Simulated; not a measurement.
Values are calculated unless marked as measured or tabulated.
All-electron atom: Cf36+ in [Kr] 4d10 4f14 5s2. Code: a radial shooting solver on a logarithmic mesh with Libxc functionals. Model: scalar-relativistic Kohn-Sham, exchange-only LDA, spin-polarised, spherical densities, point nucleus.

Normalised radial functions P(r) = r R(r), r in bohr:

r,4p
0.001115,0.0172
0.001452,0.0260
0.001875,0.0388
0.002422,0.0576
0.003154,0.0863
0.004074,0.1267
0.005305,0.1862
0.006853,0.2664
0.008923,0.3767
0.01153,0.5111
0.01489,0.6641
0.01939,0.8149
0.02504,0.9035
0.03261,0.8541
0.04212,0.5837
0.05441,0.0567
0.07085,-0.6513
0.09153,-1.1933
0.1192,-1.1601
0.154,-0.3247
0.1989,0.9814
0.259,1.9820
0.3345,2.0090
0.4356,1.2738
0.5626,0.5168
0.7326,0.1167
0.9464,0.0140
1.222,0.0007
1.592,0.0000

4p: eigenvalue -2424.6 eV, 2 radial nodes at r = 0.0557, 0.165 bohr, <r> = 0.310 bohr, 90 % of the charge inside 0.445 bohr.

Timing: the run behind this needed 0.27 s of wall time on one thread (processor not recorded).
